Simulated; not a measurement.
Harmonic frequencies (cm⁻¹) at PBE0-D4/def2-TZVP from the program: 82, 112, 153, 249, 305, 333, 367, 468, 508, 561, 584, 615, 653, 726, 747, 791, 836, 904, 932, 951, 993, 1004, 1034, 1388, 1934, 1954, 2024, 2193, 2201, 2226, 2244, 3064, 3128.

Each molecule was computed in one conformer, which needn't be the lowest.

(1) Which molecule is it?
A. `[SiH3][CH]([SiH3])[GaH2]`
B. `[SiH3]C[SiH2][GaH2]`
C. `C[SiH2][SiH2]N`
D. `NC[SiH2][SiH2]Cl`

## Answers

(1) B.

Wall times of runs on species here: PBE0-D4/def2-TZVP vibrational analysis (4 runs), 2.1 to 4.1 min each. They ran on 4 threads of Arm Neoverse V1 or Arm Neoverse V2 (where recorded). Some shared hosts; development build.
